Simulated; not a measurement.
Coulomb parameter of the 6d shell of the rutherfordium ion Rf2+ in the model configuration [Rn] 5f14 6d1 7s1, as a second difference U = [E(n + 0.25) + E(n - 0.25) - 2 E(n)] / (0.25)^2 with all orbitals relaxed. "Bare": the charge of the atom changes with n. "Screened": the 7s shell takes up the change at fixed total charge, which measures U(6d,6d) + U(7s,7s) - 2 U(6d,7s). All-electron calculation, Dirac Kohn-Sham, PBE, spin-unpolarised, spherical densities, finite nucleus; open shells are shared between the two j in proportion to 2j + 1; Fermi nuclear charge, rms radius 5.95 fm (estimated from 0.836 A^(1/3) + 0.57 fm). Program: a radial shooting solver on a logarithmic mesh with Libxc functionals. Estimate both.

Answer. U(bare) = 9.138 eV, U(screened by 7s) = 0.296 eV.

Run times: 5 timed runs behind this needed 0.2 s of wall time each, on one thread (processor not recorded).
